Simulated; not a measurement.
Results of a calculation; reference values are marked as such.
Exchange energies: the exact (Fock) value of the Kohn-Sham orbitals and density-functional approximations, in hartree. Species: Cd47+ 1s1; Og [Rn] 5f14 6d10 7s2 7p6. Code: a radial shooting solver on a logarithmic mesh with Libxc functionals. Model: non-relativistic Kohn-Sham, LDA (Slater exchange, Perdew-Wang correlation), spin-polarised, spherical densities, point nucleus. Every spin shell is full or empty, so the densities are truly spherical. Functionals are evaluated on that one density, not self-consistently.

| functional | Cd47+ | Og |
|---|---|---|
| exact | -14.9826 | -645.651 |
| LDA | -12.851 | -624.88 |
| PBE | -14.669 | -643.36 |
| revPBE | -14.889 | -643.74 |
| PW91 | -14.714 | -645.65 |
| SOGGA | -14.000 | -635.51 |
| G96 | -14.922 | -648.55 |
| SCAN | -14.983 | -645.10 |
| r2SCAN | -14.983 | -643.71 |
| Tao-Mo | -14.983 | -640.20 |

Timing: of two timed runs behind this, the shorter took 0.09 s of wall time and the longer 0.58 s, on one thread (processor not recorded).
